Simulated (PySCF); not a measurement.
**AtSe and its ions**

PBE; PySCF, scalar-relativistic core potentials, basis sets At def2-SVP with ECP60, Se def2-SVP. Neutral (UKS): doublet (π ↑), Re = 2.585 Å, ωe = 232 cm⁻¹, De = 2.38 eV, HOMO -5.10 eV, LUMO -5.10 eV.

AtSe⁺ (UKS): triplet (π ↑↑), Re = 2.500 Å, ωe = 264 cm⁻¹. The energies at the minima are -2663.39792 hartree for AtSe and -2663.09484 for AtSe⁺.

Work out the adiabatic ionisation energy, without and with harmonic zero-point energies (1 hartree = 27.2114 eV, 1 eV = 8065.5 cm⁻¹), and the change of the bond length.

At PBE: 0.30308 hartree = 8.247 eV between the minima; the zero-point term (264.0 − 232.0)/2 cm⁻¹ = +0.002 eV makes it 8.249 eV. Re changes by -8.5 pm against the neutral. The electron leaves a π orbital, and the shorter bond of the ion fits an antibonding orbital, or a change in how ionic the bond is.

Spin–orbit coupling is left out, which matters for elements this heavy, above all for dissociation energies. States were picked by a PBE0 search and need not be the measured ground states.
